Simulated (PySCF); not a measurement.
Bonds: Al1-C2, Al1-C3, Al1-S4, Al1-S9, S4-C5, S4-Al6, Al6-C7, Al6-C8, Al6-S9, S9-C10. C2 carries H11, H12, H13; C3 carries H14, H15, H16; C5 carries H17, H18, H19; C7 carries H20, H21, H22; C8 carries H23, H24, H25; C10 carries H26, H27, H28.

Geometry: PBE0-D3(BJ)/def2-SVP; GIAO absolute shieldings from PySCF 2.14, gas phase, non-relativistic, averaged over equivalent atoms.

At B3LYP/pcSseg-1 (pcSseg-2 on Al) (326 basis functions):
| atoms | σ (ppm) |
| --- | --- |
| Al1/Al6 | 376.0 |
| C5/C10 | 163.4 |
| C2/C3/C7/C8 | 191.1 |
| S4/S9 | 644.0 |
| H17/H18/H19/H26/H27/H28 | 29.36 |
| H11/H12/H13/H14/H15/H16/H20/H21/H22/H23/H24/H25 | 31.87 |

Estimate the result of repeating the calculation with PBE/pcSseg-1 (pcSseg-2 on Al).

Results:


| atoms | σ at PBE/pcSseg-1 (pcSseg-2 on Al) | change |
| --- | --- | --- |
| Al1/Al6 | 370.8 | -5.2 |
| C5/C10 | 163.7 | +0.3 |
| C2/C3/C7/C8 | 191.8 | +0.7 |
| S4/S9 | 635.5 | -8.5 |
| H17/H18/H19/H26/H27/H28 | 29.12 | -0.24 |
| H11/H12/H13/H14/H15/H16/H20/H21/H22/H23/H24/H25 | 31.64 | -0.23 |

The largest change is at S4/S9 (sulfur bonded to C, 2 Al). Cost: 326 basis functions.

Wall time of the runs with 28 atoms in the input: B3LYP/pcSseg-1 Al:pcSseg-2 NMR shielding, 48 s; PBE/pcSseg-1 Al:pcSseg-2 NMR shielding, 55 s. They ran on 2 threads of Intel Xeon 6975P-C. The times give a sense of scale, and aren't a controlled comparison. The hosts were shared, so the times are rough.
